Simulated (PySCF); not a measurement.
Species: C5H8N2O.
Numbering: `[CH3:1][O:2][c:3]1[cH:4][n:5][cH:6][n:7]1[CH3:8]`

Structure used (GFN2-xTB), in Å, numbered top down from 1:
```
atom  x, y, z in Å
C1     2.480    0.112    0.248
O2     1.192    0.658    0.085
C3     0.193   -0.262    0.023
C4     0.142   -1.628    0.068
N5    -1.154   -2.033   -0.050
C6    -1.863   -0.950   -0.163
N7    -1.095    0.174   -0.129
C8    -1.512    1.545   -0.201
H9     2.743   -0.540   -0.591
H10    3.164    0.958    0.284
H11    2.550   -0.458    1.179
H12    0.933   -2.342    0.172
H13   -2.928   -0.919   -0.276
H14   -1.591    1.978    0.800
H15   -0.779    2.115   -0.770
H16   -2.483    1.600   -0.691
```

Definitions: NICS(0) = −σiso at the ring centroid; NICS(1) = −σiso and NICS(1)zz = −σzz at ±1 Å along the ring normal z. Level: GIAO PBE0/pcSseg-1 (PySCF, non-relativistic, gas phase) on the GFN2-xTB geometry, one conformer.

Ring bond lengths (Å), with Mayer bond orders in brackets: C3–C4 1.368 (1.50), C4–N5 1.363 (1.31), N5–C6 1.300 (1.64), C6–N7 1.361 (1.13), N7–C3 1.368 (1.10).

**Question.** What do the NICS probes read (ppm)?

**Answer.** 
```tsv
ring	type	NICS(0)	NICS(1), two faces	NICS(1)zz, two faces	rms pucker (Å)	centre to ring atoms, mean (Å)
C3–C4–N5–C6–N7	5-membered ring with 2 N; formal bonds all aromatic	-13.3	-10.3 / -10.3	-26.9 / -26.9	0.00	1.15
```

**Question.** What can be read from them?

**Answer.** 
- C3–C4–N5–C6–N7: mean NICS(1)zz -26.9 ppm, shielded. The ring is flat and has no four-coordinate atom; by the NICS criterion it is aromatic.

**Question.** What does the geometric index give? Use HOMA with the parameters of Krygowski (1993).

**Answer.** 
- C3–C4–N5–C6–N7: HOMA 0.91; the largest term is that of N5–C6, α(R − Ropt)² = 0.11. The geometric and the magnetic index point the same way.

**Question.** What is the mean of the two in-plane components of NICS at the first NICS(1) probe listed for ring C3–C4–N5–C6–N7, 1 Å off the ring?

**Answer.** The isotropic value is a third of the trace: (3 × -10.3 − (-26.9))/2 = -2.0 ppm.

**Question.** What are the shieldings of the ring atoms and their hydrogens in the same run (means over atoms taken as equivalent)?

**Answer.** 
```json
{"atoms": "C3", "environment": "aromatic carbon bearing oxygen", "σ isotropic (ppm)": "32.1", "principal values of the symmetric part, first atom (ppm)": "-27.6, 37.7, 86.3"}
{"atoms": "C4", "environment": "aromatic CH next to a ring nitrogen", "σ isotropic (ppm)": "78.8", "principal values of the symmetric part, first atom (ppm)": "27.0, 71.0, 138.3"}
{"atoms": "N5", "environment": "pyridine-type nitrogen", "σ isotropic (ppm)": "-29.7", "principal values of the symmetric part, first atom (ppm)": "-248.1, -98.5, 257.6"}
{"atoms": "C6", "environment": "aromatic CH next to a ring nitrogen", "σ isotropic (ppm)": "53.9", "principal values of the symmetric part, first atom (ppm)": "-21.7, 78.6, 104.9"}
{"atoms": "N7", "environment": "pyrrole-type nitrogen", "σ isotropic (ppm)": "95.7", "principal values of the symmetric part, first atom (ppm)": "2.6, 117.4, 167.0"}
{"atoms": "H12", "environment": "aromatic hydrogen", "σ isotropic (ppm)": "25.38", "principal values of the symmetric part, first atom (ppm)": "21.7, 25.9, 28.6"}
{"atoms": "H13", "environment": "aromatic hydrogen", "σ isotropic (ppm)": "24.85", "principal values of the symmetric part, first atom (ppm)": "20.7, 25.9, 27.9"}
```

Cost: the PBE0/pcSseg-1 NMR shielding run behind this (16 atoms in its input) needed 23 s of wall time on one thread of Arm Neoverse V1, with a peak memory of 0.79 GiB. The host was shared with other jobs, which can slow a run.
